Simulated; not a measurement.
`N[SiH2]C(=O)[SeH]` + H₂ → `O=C([SiH3])[SeH]` + NH₃  (hydrogenolysis of the Si–N bond)

Program: an electronic-structure code. Geometries: PBE0-D4/def2-TZVP. ΔE: electronic, gas phase. CCSD(T)/CBS adds triple-zeta CCSD(T) − MP2 to the extrapolated MP2 energy (def2 sets, frozen cores). This one scheme is used for every species. For Se outer-core shells are correlated without core-valence functions, which leaves a few kJ/mol of doubt a bond. Scalar relativity is left out up to krypton. One conformer a species, not always the lowest.

```tsv
species	CCSD/def2-TZVPP energy (Eh)
`N[SiH2]C(=O)[SeH]`	-2859.99503
H₂	-1.17233
`O=C([SiH3])[SeH]`	-2804.68665
NH₃	-56.46834
```

Task: Work out ΔE.

Result: ΔE = (-2804.68665) + (-56.46834) − (-2859.99503) − (-1.17233) = 0.01237 Eh = +0.34 eV. CCSD(T)/CBS gives +0.39 eV.

Largest T1 diagnostic among the species: 0.015.

In def2-TZVPP, CCSD(T) changes the Hartree–Fock value by +0.09 eV (the triples alone add +0.03 eV) and MP2 changes it by +0.16 eV. The D4 term adds +0.08 eV with B3LYP and +0.04 eV with PBE0; it sums over pairs of atoms, weighted by their polarisabilities, and B3LYP, whose exchange is more repulsive, gets the larger term.

B3LYP here is the variant with VWN-RPA as its local correlation; programs differ in this.

Wall-clock times of runs on species here (2 to 10 atoms): PBE0-D4/def2-TZVPP single point (4 runs), 0.05 to 2.7 s each; CCSD(T)/def2-TZVPP single point (4 runs), 0.1 s to 2.4 min each. They ran on 2 to 4 threads of various AMD EPYC, Arm Neoverse and Intel Xeon processors (where recorded). Some hosts were shared, so the times are rough. The program was a development build.
